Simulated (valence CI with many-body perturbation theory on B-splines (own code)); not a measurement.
Results of a calculation; reference values are marked as such.
## Rn LXXII: input, log and results

Level of theory: valence CI with perturbative core correlation (CI+MBPT): five valence electrons over a frozen Dirac-Fock core [Ne], a basis of 11 s, 11 p, 10 d, 8 f, 5 g, 2 h functions for each j, with the one-electron correlation potential Σ1 (screened to all orders), the two-electron term Σ2, the three-electron term Σ3, Breit, model QED; selected single and double excitations, second order for the rest, scaled by the run's own slope (own B-spline code, finite nucleus).

Command, and the settings that its task file holds:

```sh
python run_cv.py task.json out
```

```
atom Rn  Z=86  mass_number=222  rms_radius_fm=5.6915
core [Ne]
valence 3s2 3p3
avg = 1
basis = M
breit = 1
cap = 32000
capref = 2000
cscale = 1
de = 0.0
dress = 0
eps = 2e-08
extrap = 1
h = 0.27
hh = 1
l2 = 3
lcore = 6
maxit = 60
n2 = 5
natural = 1
nlev = 150
nno = [5, 5, 5, 4, 2, 1]
nroot = 36
nsp = [6, 6, 5, 4, 3, 1]
pt2 = 1
qed = 1
rpa = 1
s1 = 1
s2 = 1
s3 = 1
screen = 1
tol = 2e-05
whole = 1
```

It took 2.7 min on 1 thread of Arm Neoverse V2 (shared host).

Log. The first blocks belong to the next ion, which gives the ionisation energy. Fields: 2J, parity (1 odd), roots, reference size, generating configurations, candidates as configurations/state functions, variational space P, stored matrix elements, Davidson steps; e2 is the range of second-order energies in hartree. The first line gives the box (bohr), its intervals, the orbitals and the steps of their self-consistent field. Window is the range of levels sought, series limit the energy at which the first omitted orbital would enter, core excitation an estimate of the first excitation out of the core, left out the lowest levels not solved, and shifts from estimates the range by which levels moved from their first estimate, all in cm⁻¹.

```
rmax 2.6 intervals 56 orbitals 83 references ['3s2 3p3', '3s2 3p2 3d', '3s 3p4', '3s2 3p 3d2', '3s 3p3 3d'] scf 3 t 0.9
2J=0 par=0 roots 2 ref 24 generators 6 cand 14044/21833 P 2319/3200 nnz 1.4e+06 it 5
2J=0 par=0 roots 2 ref 24 generators 8 cand 14557/24879 P 4227/6239 nnz 3.5e+06 it 5
   second order: generators 10 cand 12649/21840 e2 -0.00004 -0.00001
reference levels 1305, estimated 508, window 18040192 1/cm; series limit 58637869, core excitation 90865413
2J=3 par=1 roots 29 ref 153 generators 26 cand 50630/499796 P 1417/6400 nnz 4.7e+06 it 10
2J=3 par=1 roots 29 ref 153 generators 32 cand 50123/497664 P 5637/31993 nnz 6.3e+07 it 9
   second order: generators 45 cand 79263/1089545 e2 -0.01627 -0.00513
2J=3 par=0 roots 24 ref 138 generators 24 cand 50622/499145 P 1461/6755 nnz 5.1e+06 it 10
2J=3 par=0 roots 24 ref 138 generators 34 cand 50139/497216 P 5808/31993 nnz 6.1e+07 it 9
   second order: generators 46 cand 76087/1020948 e2 -0.02075 -0.00452
2J=5 par=0 roots 21 ref 149 generators 21 cand 50163/621591 P 1380/7052 nnz 5.8e+06 it 6
2J=5 par=0 roots 21 ref 149 generators 31 cand 51193/623577 P 5410/31994 nnz 6.4e+07 it 10
   second order: generators 40 cand 71656/1216177 e2 -0.02054 -0.00660
2J=5 par=1 roots 26 ref 158 generators 21 cand 50174/622306 P 1203/6392 nnz 5.2e+06 it 9
2J=5 par=1 roots 26 ref 158 generators 30 cand 51236/624068 P 4788/31998 nnz 7e+07 it 9
   second order: generators 41 cand 79690/1381053 e2 -0.01647 -0.00817
2J=1 par=1 roots 18 ref 94 generators 24 cand 47444/278262 P 2078/6400 nnz 3.8e+06 it 7
2J=1 par=1 roots 18 ref 94 generators 31 cand 46216/274472 P 7860/31999 nnz 5.5e+07 it 7
   second order: generators 40 cand 68446/532132 e2 -0.00737 -0.00312
2J=1 par=0 roots 16 ref 87 generators 21 cand 43075/253806 P 2093/6398 nnz 3.7e+06 it 7
2J=1 par=0 roots 16 ref 87 generators 31 cand 44739/268724 P 8357/32000 nnz 5.2e+07 it 9
   second order: generators 39 cand 60736/454716 e2 -0.01148 -0.00295
2J=7 par=0 roots 13 ref 118 generators 15 cand 44950/583992 P 1371/6397 nnz 4.8e+06 it 7
2J=7 par=0 roots 13 ref 118 generators 25 cand 48699/630502 P 5360/31997 nnz 6.4e+07 it 9
   second order: generators 31 cand 66177/1169383 e2 -0.01831 -0.00769
2J=9 par=0 roots 6 ref 80 generators 9 cand 41200/506150 P 1691/6356 nnz 4.1e+06 it 5
2J=9 par=0 roots 6 ref 80 generators 19 cand 47324/579104 P 5732/31993 nnz 6.5e+07 it 6
   second order: generators 24 cand 54046/867351 e2 -0.01059 -0.00488
2J=7 par=1 roots 19 ref 131 generators 18 cand 49543/644375 P 1256/6392 nnz 5.3e+06 it 9
...
2J=11 par=1 roots 3 ref 43 generators 13 cand 40236/456746 P 5043/31989 nnz 9e+07 it 5
   second order: generators 17 cand 48341/691431 e2 -0.00361 -0.00225
2J=11 par=0 roots 1 ref 37 generators 3 cand 24061/343173 P 1187/6397 nnz 5e+06 it 5
2J=11 par=0 roots 1 ref 37 generators 4 cand 27745/380459 P 3443/31999 nnz 9.4e+07 it 5
   second order: generators 6 cand 29311/393709 e2 -0.00239 -0.00239
2J=13 par=0 roots 1 ref 15 generators 3 cand 21071/246714 P 2028/6400 nnz 4.6e+06 it 4
2J=13 par=0 roots 1 ref 15 generators 4 cand 23767/271720 P 4985/31999 nnz 9.1e+07 it 5
   second order: generators 6 cand 23390/275922 e2 -0.00141 -0.00141
left out: unestimated 26139170, estimated 19219879, shifts from estimates -93 to 223
operators 0.8
```

The Davidson iterations converged.

The last digits are not significant, and no measured levels were compared; by estimate large intervals hold to a few tenths of a per cent, small ones and those within an open d or f shell to about a per cent. Among the levels kept, up to 3200 cm⁻¹ of a level comes from second order outside the variational space, and about a tenth of that is noise between levels of different J, which matters for small intervals.

```
Valence energy                            : -1783.14 hartree
Ionisation energy                         : 8715.1 eV (NIST: 8710 ± 60 eV (theoretical))
Reference configurations for the orbitals : 3s2 3p3, 3s2 3p2 3d, 3s 3p4, 3s2 3p 3d2, 3s 3p3 3d
Radial orbitals                           : 83
Box radius                                : 2.617 bohr
Largest variational space                 : 32000
Lowest levels                             : (3s^2 3p1/2^2 3p3/2) J=3/2 0.000, (3s^2 3p1/2^2 3d3/2) J=3/2 20.505, (3s^2 3p1/2^2 3d5/2) J=5/2 33.732, (3s^2 3p1/2 3p3/2^2) J=3/2 53.049, (3s^2 3p1/2 3p3/2^2) J=5/2 54.053, (3s^2 3p1/2 3p3/2^2) J=1/2 55.440, (3s 3p1/2^2 3p3/2^2) J=5/2 69.498, (3s 3p1/2^2 3p3/2^2) J=3/2 71.880, (3s 3p1/2^2 3p3/2^2) J=1/2 72.271, (3s^2 3p1/2 3p3/2 3d3/2) J=5/2 [a] 73.258, (3s^2 3p1/2 3p3/2 3d3/2) J=1/2 [a] 73.596, (3s^2 3p1/2 3p3/2 3d3/2) J=3/2 [a] 73.683, (3s^2 3p1/2 3p3/2 3d3/2) J=7/2 74.326, (3s^2 3p1/2 3p3/2 3d3/2) J=5/2 [b] 77.075 Ry
```

Levels are named by their leading jj configuration (3d3/2^4 stands for four electrons in 3d with j = 3/2), which in mixed levels can hold well under half, so a name can repeat and another be missing. Letters in brackets count levels of one name in rising energy.
